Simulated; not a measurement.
**Molecular dynamics of C₂H₇NOSi**

Input:

```yaml
crystal:
  periodic: [false, false, false]
  atoms:
    - { symbol: C, position_ang: [-1.478873, 0.707234, 0.403876] }
    - { symbol: C, position_ang: [-0.62454, -0.280157, 0.799105] }
    - { symbol: O, position_ang: [-0.993122, -1.159059, 1.870177] }
    - { symbol: "N", position_ang: [0.647849, -0.622979, 0.17972] }
    - { symbol: Si, position_ang: [1.162496, 0.255962, -1.291531] }
    - { symbol: H, position_ang: [-2.486701, 0.776492, 0.832215] }
    - { symbol: H, position_ang: [-1.179883, 1.467684, -0.327619] }
    - { symbol: H, position_ang: [-0.316476, -1.935433, 1.72148] }
    - { symbol: H, position_ang: [1.404716, -0.667908, 0.919484] }
    - { symbol: H, position_ang: [1.319484, 1.696659, -1.087864] }
    - { symbol: H, position_ang: [0.168152, 0.017406, -2.326979] }
    - { symbol: H, position_ang: [2.453697, -0.311202, -1.658164] }
basis:
  gaussian: { orbitals: STO-3G }
hamiltonian:
  xc: revpbe
  dispersion: d4
md:
  timestep: 0.5
  n_steps: 400
  ensemble: nvt_nose_hoover
  temperature: 400.0
  initial_velocities: maxwell_boltzmann
  seed: 570316
  nose_hoover: { tau: 50.0, chain_length: 3 }
scf:
  lower_state_search: "off"
```

Launched with:

```bash
$ dft run input.yaml --threads 1 --pin off --max-ram 2048MiB --backend cpu --events-out ev --progress --plain --runs-dir out
```

It starts from a relaxed structure.

Output, in part (step lines, the closing report, with atoms numbered from 0):

```
md step     0: t =     0.00 fs  T =   400.0 K  F+E_penalty+E_count = -13434.51446037 eV  E_kin = 0.517040 eV  conserved = -13433.99742038 eV  (14 SCF iters)
[... lines left out ...]
Total energy: -13434.06399884 eV, -493.6927460218 hartree
Atom 0 at    -1.493759     0.685876     0.344728 Å, force    -0.092334     0.087251     0.175662 eV/Å
Atom 1 at    -0.639903    -0.248073     0.792566 Å, force     2.343018    -3.386329     0.322408 eV/Å
Atom 2 at    -0.941404    -1.105833     1.945440 Å, force    -0.457777     2.625619     0.309233 eV/Å
Atom 3 at     0.652476    -0.736219     0.111347 Å, force    -1.745748     0.650300     0.977416 eV/Å
Atom 4 at     1.168433     0.291887    -1.266764 Å, force    -0.497269    -0.152887     0.501167 eV/Å
Atom 5 at    -2.469527     0.779441     0.825605 Å, force    -0.288907     0.279660    -0.117859 eV/Å
Atom 6 at    -1.174948     1.320686    -0.472063 Å, force    -0.259024     0.693747    -0.357483 eV/Å
Atom 7 at    -0.845538    -2.041209     1.584999 Å, force     0.537606    -1.274294    -0.933615 eV/Å
Atom 8 at     1.373237    -0.877890     0.885156 Å, force    -0.117469     0.186435    -0.171488 eV/Å
Atom 9 at     1.152599     1.712240    -0.863858 Å, force     0.159120    -0.190605    -0.451375 eV/Å
Atom 10 at     0.206620    -0.065450    -2.284140 Å, force    -0.301801     0.444304    -0.314121 eV/Å
Atom 11 at     2.430390    -0.184112    -1.754982 Å, force     0.720585     0.036801     0.060055 eV/Å
Dipole moment:     0.334818    -0.042795    -0.133258 e Å
```

The steps, from the saved trajectory:

```
time (fs)  T (K)  potential energy less start (eV)  conserved less start (meV/atom)
      0.0    400                             0.000                             0.00
      6.5    210                             0.248                             0.14
     13.0    225                             0.233                             0.07
     19.5    226                             0.241                             0.05
     26.0    214                             0.271                             0.14
     32.5    332                             0.143                             0.05
     39.0    272                             0.251                             0.10
     45.5    324                             0.215                             0.12
     52.0    283                             0.304                             0.10
     58.5    194                             0.445                             0.19
     65.0    292                             0.342                             0.11
     71.5    250                             0.419                             0.16
     78.0    359                             0.305                             0.21
     84.5    378                             0.303                             0.08
     91.0    328                             0.388                             0.21
     97.5    327                             0.409                             0.19
    104.0    237                             0.539                             0.13
    110.5    310                             0.463                             0.23
    117.0    386                             0.391                             0.20
    123.5    489                             0.288                             0.14
    130.0    373                             0.468                             0.28
    136.5    304                             0.576                             0.21
    143.0    351                             0.542                             0.26
    149.5    421                             0.479                             0.28
    156.0    405                             0.528                             0.25
    162.5    494                             0.444                             0.33
    169.0    413                             0.575                             0.35
    175.5    426                             0.580                             0.28
    182.0    350                             0.697                             0.45
    188.5    419                             0.626                             0.35
    195.0    494                             0.548                             0.34
```

All steps were run. The conserved energy stayed within 0.5 meV per atom of its start (net change 0.16 meV per atom), so the integration is sound. A run of 0.2 ps of so small a system gives no equilibrium averages. Limits of this set-up: minimal basis.

The same pairs are bonded in the first frame and the last. Pairs count as bonded within 1.25 times the sum of covalent radii (0.12 Å more for H–H).

Last frame:

```xyz
12
Properties=species:S:1:pos:R:3
C -1.494 0.686 0.345
C -0.640 -0.248 0.793
O -0.941 -1.106 1.945
N 0.652 -0.736 0.111
Si 1.168 0.292 -1.267
H -2.470 0.779 0.826
H -1.175 1.321 -0.472
H -0.846 -2.041 1.585
H 1.373 -0.878 0.885
H 1.153 1.712 -0.864
H 0.207 -0.065 -2.284
H 2.430 -0.184 -1.755
```

The run took 11 min on 1 thread of Arm Neoverse V1, on a shared host, peak memory 0.083 GiB.
